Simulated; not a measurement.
Ideal-gas functions of H$_{5}$NSSi$_{2}$, SMILES `N[SiH]1[SiH2]S1` at 400 K and 1 bar, from a frequency run at PBE0-D4/def2-TZVP.

Molar mass 107.29 g/mol, point group C1 (symmetry number 1), electronic degeneracy 1, moments of inertia 94.199, 190.209, 247.146 u Å². Harmonic wavenumbers (cm⁻¹, unscaled): 145, 215, 241, 379, 382, 438, 483, 569, 588, 608, 701, 758, 889, 922, 950, 1577, 2220, 2233, 2253, 3601, 3700.

Use S(trans) = R[1.5 ln M + 2.5 ln T − 1.1517]; rotational temperatures θ = 24.2544 K / I; S(rot) = R[ln(√π/σ · √(T³/θAθBθC)) + 1.5]; for each mode x = 1.438777 ν̃/T, S = R[x/(eˣ − 1) − ln(1 − e⁻ˣ)] and H = RT x/(eˣ − 1); 1 cm⁻¹ = 0.0119627 kJ/mol; R = 8.31446 J/(mol·K).

**Question.** By hand: the entropy, in J/(mol·K).

**Answer.** Translation 173.3. Rotation: θ = 0.2575, 0.1275, 0.0981 K, giving 115.8. Vibration, mode by mode: 13.82, 10.66, 9.76, 6.35, 6.30, 5.34, 4.69, 3.67, 3.48, 3.29, 2.53, 2.15, 1.48, 1.35, 1.24, 0.19, 0.03, 0.02, 0.02, 0.00, 0.00, in all 76.4. Electronic 0.0. Sum 365.5 J/(mol·K).

**Question.** By hand: H − E and G − E in kJ/mol, counted from the electronic energy.

**Answer.** Zero-point energy ½ × 23852 × 0.0119627 = 142.7; thermal vibration 18.1; translation, rotation and pV give 4 RT = 13.3. H − E = 174.1 kJ/mol, and G − E = 174.1 − 400 × 365.5/1000 = 27.9 kJ/mol.

Vibration gives 21 % of the entropy, 13.8 J/(mol·K) of it from the mode under 150 cm⁻¹: soft modes count most, and the harmonic formula is weakest for them. The sum counts one conformer and one mirror image; others add a mixing term.

Wall-clock times of runs on this molecule (9 atoms): PBE0-D4/def2-TZVP relaxation, 34 s; PBE0-D4/def2-TZVP vibrational analysis, 2.4 min. They ran on 2 threads of Arm Neoverse V2. The hosts were shared with other jobs. The program was a development build.
